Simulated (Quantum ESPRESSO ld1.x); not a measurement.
Input (ld1.x (Quantum ESPRESSO 7.5)):

```
 &input
    zed=100.0,
    iswitch=1,
    rel=1,
    dft='BLYP',
    config='[Hg] 5f12 6p5 7s2',
    verbosity='high',
    prefix='ld1',
    max_out_wfc=37,
    file_charge='ld1.rho',
 /
```

Command: `OMP_NUM_THREADS=1 ld1.x < ld1.in > ld1.out`

Standard output:

```
     Program LD1 v.7.5 starts

     --------------------------- All-electron run ----------------------------

     scalar relativistic calculation

     atomic number is100.00
     dft =BLYP   lsd =0 sic =0 latt =0  beta=0.20 tr2=1.0E-14
     Exchange-correlation= BLYP
                           (   1   3   1   3   0   0   0)
     mesh =2153 r(mesh) = 100.56757 a.u. xmin = -8.00 dx = 0.00800
     1 Ry =  13.60569312 eV, c = 137.03599908

     n l     nl                  e(Ry)          e(Ha)          e(eV)
     1 0     1S 1( 2.00)  -10511.523470078   -5255.761735039-143016.5625890
     2 0     2S 1( 2.00)   -2031.677453041   -1015.838726521 -27642.3799510
     2 1     2P 1( 6.00)   -1628.535519152    -814.267759576 -22157.3545135
     3 0     3S 1( 2.00)    -526.685588255    -263.342794127  -7165.9224861
     3 1     3P 1( 6.00)    -417.052847381    -208.526423690  -5674.2930575
     4 0     4S 1( 2.00)    -140.953387165     -70.476693582  -1917.7685304
     4 1     4P 1( 6.00)    -105.331795867     -52.665897933  -1433.1120907
     3 2     3D 1(10.00)    -334.956706229    -167.478353114  -4557.3181544
     5 0     5S 1( 2.00)     -32.946872248     -16.473436124   -448.2650332
     5 1     5P 1( 6.00)     -21.536463748     -10.768231874   -293.0185167
     4 2     4D 1(10.00)     -74.058105620     -37.029052810  -1007.6118583
     6 0     6S 1( 2.00)      -5.220944481      -2.610472241    -71.0345684
     5 2     5D 1(10.00)     -10.836577060      -5.418288530   -147.4391420
     4 3     4F 1(14.00)     -42.424235160     -21.212117580   -577.2111246
     5 3     5F 1(12.00)      -1.160639845      -0.580319922    -15.7913096
     6 1     6P 1( 5.00)      -2.594043052      -1.297021526    -35.2937537
     7 0     7S 1( 2.00)      -0.807281057      -0.403640529    -10.9836183

     final scf error:  4.7E-15 reached in  25 iterations

     Etot =  -69467.954461 Ry,  -34733.977231 Ha, -945159.670282 eV

     Ekin =   85384.560027 Ry,   42692.280014 Ha, 1161716.121171 eV
     Encl = -179201.330682 Ry,  -89600.665341 Ha,-2438158.312489 eV
     Eh   =   25452.634538 Ry,   12726.317269 Ha,  346300.734690 eV
     Exc  =   -1103.818344 Ry,    -551.909172 Ha,  -15018.213654 eV

     normalization and overlap integrals

     s(1S/1S) =  1.000000  <r> =   0.0120  <r2> =    0.0002  r(max) =   0.0069
     s(1S/2S) = -0.067324
     s(1S/3S) = -0.029176
     s(1S/4S) = -0.014985
     s(1S/5S) = -0.007805
     s(1S/6S) = -0.003484
     s(1S/7S) = -0.001174
     s(2S/2S) =  1.000000  <r> =   0.0502  <r2> =    0.0030  r(max) =   0.0422
     s(2S/3S) = -0.019584
     s(2S/4S) = -0.009550
     s(2S/5S) = -0.004911
     s(2S/6S) = -0.002185
     s(2S/7S) = -0.000736
     s(2P/2P) =  1.000000  <r> =   0.0481  <r2> =    0.0028  r(max) =   0.0371
     s(2P/3P) = -0.014287
     s(2P/4P) = -0.006671
     s(2P/5P) = -0.003294
     s(2P/6P) = -0.001266
     s(3S/3S) =  1.000000  <r> =   0.1299  <r2> =    0.0194  r(max) =   0.1204
     s(3S/4S) = -0.007164
     s(3S/5S) = -0.003528
     s(3S/6S) = -0.001555
     s(3S/7S) = -0.000523
     s(3P/3P) =  1.000000  <r> =   0.1364  <r2> =    0.0216  r(max) =   0.1253
     s(3P/4P) = -0.005752
     s(3P/5P) = -0.002719
     s(3P/6P) = -0.001036
     s(4S/4S) =  1.000000  <r> =   0.2790  <r2> =    0.0878  r(max) =   0.2658
     s(4S/5S) = -0.002633
     s(4S/6S) = -0.001126
     s(4S/7S) = -0.000377
     s(4P/4P) =  1.000000  <r> =   0.3048  <r2> =    0.1054  r(max) =   0.2902
     s(4P/5P) = -0.002085
     s(4P/6P) = -0.000774
     s(3D/3D) =  1.000000  <r> =   0.1246  <r2> =    0.0181  r(max) =   0.1026
     s(3D/4D) = -0.004221
     s(3D/5D) = -0.001785
     s(5S/5S) =  1.000000  <r> =   0.5659  <r2> =    0.3580  r(max) =   0.5416
     s(5S/6S) = -0.000780
     s(5S/7S) = -0.000258
     s(5P/5P) =  1.000000  <r> =   0.6433  <r2> =    0.4645  r(max) =   0.6107
     s(5P/6P) = -0.000527
     s(4D/4D) =  1.000000  <r> =   0.3149  <r2> =    0.1139  r(max) =   0.2925
     s(4D/5D) = -0.001542
     s(6S/6S) =  1.000000  <r> =   1.2447  <r2> =    1.7318  r(max) =   1.1398
     s(6S/7S) = -0.000143
     s(5D/5D) =  1.000000  <r> =   0.7435  <r2> =    0.6278  r(max) =   0.6776
     s(4F/4F) =  1.000000  <r> =   0.3047  <r2> =    0.1078  r(max) =   0.2493
     s(4F/5F) = -0.000821
     s(5F/5F) =  1.000000  <r> =   1.0952  <r2> =    1.4760  r(max) =   0.8276
     s(6P/6P) =  1.000000  <r> =   1.5819  <r2> =    2.8220  r(max) =   1.3921
     s(7S/7S) =  1.000000  <r> =   3.3083  <r2> =   12.2757  r(max) =   2.9062

     ------------------------ End of All-electron run ------------------------
```

Run on one thread of a shared host, so times are rough (Intel(R) Xeon(R) Processor @ 2.60GHz): 0.71 s of CPU time, 0.72 s wall, 25 iterations on 2153 mesh points.
